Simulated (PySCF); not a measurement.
Excitations are Tamm–Dancoff values on a coarser integration grid. The basis has no diffuse functions, so Rydberg states are missing or too high.

Z-matrix (Å, degrees):
```
Si
H 1 1.4818
H 1 1.4846 2 107.80
H 1 1.4852 2 107.74 3 116.40
Ge 1 2.4494 2 113.68 4 121.18
H 5 1.5879 1 88.33 2 178.76
```
Charge 0, multiplicity 1.

Problem. What total energy, S1 oscillator strength, HOMO, dipole moment, T1 excitation (TDA), HOMO–LUMO gap, vertical ionisation energy (Delta-SCF) and LUMO does TPSSh-D3(BJ)/def2-TZVP // CAM-B3LYP-D3(BJ)/def2-TZVP (PySCF) give?

Solution. 
- total energy: -64459.66 eV
- S1 oscillator strength: 0.004
- HOMO: -6.11 eV
- dipole moment: 0.38 D
- T1 excitation (TDA): 1.09 eV
- HOMO–LUMO gap: 2.42 eV
- vertical ionisation energy (Delta-SCF): 8.66 eV
- LUMO: -3.70 eV
